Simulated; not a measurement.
The gradient vanishes at this geometry of Cu2F2 (point group C2v).

```xyz
4

Cu     0.0000     0.0000    -0.7212
Cu     0.0000     0.0000     1.5422
F      1.7545     0.0000    -0.4105
F     -1.7545     0.0000    -0.4105
```
Charge 0, spin multiplicity 1.

Task: Is this stationary point a minimum or a saddle point for B3LYP (VWN5)-D3(BJ)/def2-TZVP, restricted? Give the evidence from the Hessian.

Result: First-order saddle, 120i cm⁻¹. Vibrational wavenumbers (cm⁻¹): 120i, 52, 174, 271, 535, 636. The lowest imaginary mode moves mainly F4, F3, Cu2. Stepping along it and relaxing lowers the energy by 8.18 kcal/mol: the atoms rearrange to a network that is planar, 4 bonds (1 Cu with 2 neighbours, 1 Cu with 3 neighbours, 1 F with 1 neighbour, 1 F with 2 neighbours), and the point group is then Cs (minimum). The finite-difference Hessian keeps the D3 coordination weights fixed. Another start of this set ends 1.36 kcal/mol lower than the final point (planar, 4 bonds (2 Cu with 2 neighbours, 2 F with 2 neighbours); D2h).
